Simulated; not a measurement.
A set of 12 reactions (redistribution), with CCSD(T)/CBS values in kJ/mol:

```json
{"reaction": "`C[CH2][Al]([SiH3])[Cl]` + `[OH][Al]([F])[Cl]` → `[SiH3][Al]([Cl])[Cl]` + `C[CH2][Al]([OH])[F]`", "ΔE": "-13.3"}
{"reaction": "`C[Te][GeH3]` + `BCS` → `[GeH3][TeH]` + `CBCS`", "ΔE": "-66.4"}
{"reaction": "`COB(C)F` + `CB(O)S` → `COBF` + `CCB(O)S`", "ΔE": "54.3"}
{"reaction": "`[F][AlH][SH]` + `O[B](F)[GeH3]` → `O[B](F)[AlH][F]` + `[SH][GeH3]`", "ΔE": "95.6"}
{"reaction": "`[AlH2][NH][SiH2]Cl` + `C=C[Si](N)(O)O` → `O[SiH2][NH][AlH2]` + `C=C[Si](N)(O)Cl`", "ΔE": "9.2"}
{"reaction": "`C[N](C)[Ga]([OH])[Cl]` + `BC` → `[OH][GaH][Cl]` + `CBN(C)C`", "ΔE": "-114.4"}
{"reaction": "`F[Si](F)(F)[SiH3]` + `C[SiH2]BS` → `F[SiH](F)[SiH3]` + `FC[SiH2]BS`", "ΔE": "282.6"}
{"reaction": "`[NH2][SbH2]` + `[AlH2][S][SiH3]` → `[NH2][SbH][SiH3]` + `[AlH2][SH]`", "ΔE": "29.5"}
{"reaction": "`P[SiH]1CC1` + `C[SiH](F)Cl` → `C[SiH](F)P` + `Cl[SiH]1CC1`", "ΔE": "26.2"}
{"reaction": "`FBC[SiH3]` + `[F][Zn][CH2]S` → `FB(F)C[SiH3]` + `S[CH2][ZnH]`", "ΔE": "-67.9"}
{"reaction": "`CN[SiH](F)OC` + `[CH3][InH2]` → `CO[SiH2]F` + `C[NH][InH][CH3]`", "ΔE": "46.8"}
{"reaction": "`FBC[SiH3]` + `[SiH3]CC[AsH2]` → `[SiH3]CB[AsH2]` + `FCC[SiH3]`", "ΔE": "170.1"}
```

Gas-phase electronic energies from the program, PBE0-D4/def2-TZVP geometries. CCSD(T)/CBS adds triple-zeta CCSD(T) − MP2 to the extrapolated MP2 energy (def2 sets, frozen cores). This one scheme is used for every species. Functionals use def2-TZVPP. B3LYP here is the variant with VWN-RPA as its local correlation; programs differ in this. Elements past krypton have def2 core potentials. For As, Ga, Ge, In, Sb, Te outer-core shells are correlated without core-valence functions, which leaves a few kJ/mol of doubt a bond. Scalar relativity is left out up to krypton. Each species was taken in one conformer, which may not be the lowest. Close contacts that the SMILES don't draw, and that count in the energies: S···B 2.15 Å in `CBCS`.

(1) Give the mean, mean absolute and largest difference (level minus CCSD(T)/CBS, kJ/mol) for: PBE-D4, r2SCAN-D4, B3LYP-D4, ωB97X-V, ωB97M-V, PBE, r2SCAN, HF/def2-TZVPP, MP2/def2-TZVPP, CCSD/def2-TZVPP, CCSD(T)/def2-TZVPP, MP2/def2-QZVPP, SCS-MP2/def2-QZVPP, CCSD/CBS(def2). (An estimate is asked.)

The largest T1 diagnostic in the set is 0.016, for `[F][Zn][CH2]S` (customary mark 0.02).

CCSD(T)/CBS is a level of theory with its own doubt, and the functionals carry their triple-zeta basis error, so these figures describe this set and don't rank the functionals.

## Answers

(1) Computed: 
| level | mean | mean absolute | largest |
| --- | --- | --- | --- |
| PBE-D4 | -6.6 | 7.8 | -20.6 |
| r2SCAN-D4 | -2.0 | 5.4 | -15.1 |
| B3LYP-D4 | -2.4 | 4.4 | -13.0 |
| ωB97X-V | -2.0 | 4.6 | -13.4 |
| ωB97M-V | -1.7 | 5.4 | 15.4 |
| PBE | -7.1 | 7.6 | -21.1 |
| r2SCAN | -2.1 | 5.3 | -14.9 |
| HF/def2-TZVPP | 3.0 | 8.0 | 23.2 |
| MP2/def2-TZVPP | 1.1 | 4.0 | 9.2 |
| CCSD/def2-TZVPP | -0.1 | 2.7 | -10.5 |
| CCSD(T)/def2-TZVPP | -1.0 | 2.7 | -10.8 |
| MP2/def2-QZVPP | 1.9 | 3.4 | 11.2 |
| SCS-MP2/def2-QZVPP | 1.5 | 3.1 | 6.9 |
| CCSD/CBS(def2) | 0.9 | 1.2 | 4.3 |

Wall times of runs on species here (5 to 15 atoms): PBE-D4/def2-TZVPP single point (47 runs), 0.95 to 6 s each on 2 to 4 threads, plus one NVIDIA H100 GPU for 4 of the runs; r2SCAN-D4/def2-TZVPP single point (47 runs), 1.7 to 12 s each on 2 to 4 threads, plus one NVIDIA H100 GPU for 4 of the runs; wB97X-V/def2-TZVPP single point (47 runs), 2.9 to 19 s each on 2 to 4 threads, plus one NVIDIA H100 GPU for 4 of the runs; MP2/def2-QZVPP single point (41 runs), 3.7 to 42 s each on 2 to 4 threads, plus one NVIDIA H100 GPU for 5 of the runs; CCSD(T)/def2-QZVPP single point (4 runs), 3 s to 4.3 min each on 2 threads, plus one NVIDIA H100 GPU for 2 of the runs; PBE0-D4/def2-TZVP vibrational analysis (39 runs), 23 s to 4.4 min each on 2 to 4 threads, plus one NVIDIA H100 GPU for one of the runs. They ran on various AMD EPYC, Arm Neoverse and Intel Xeon processors (where recorded). Some hosts and some GPUs were shared, so the times are rough. The program was a development build.
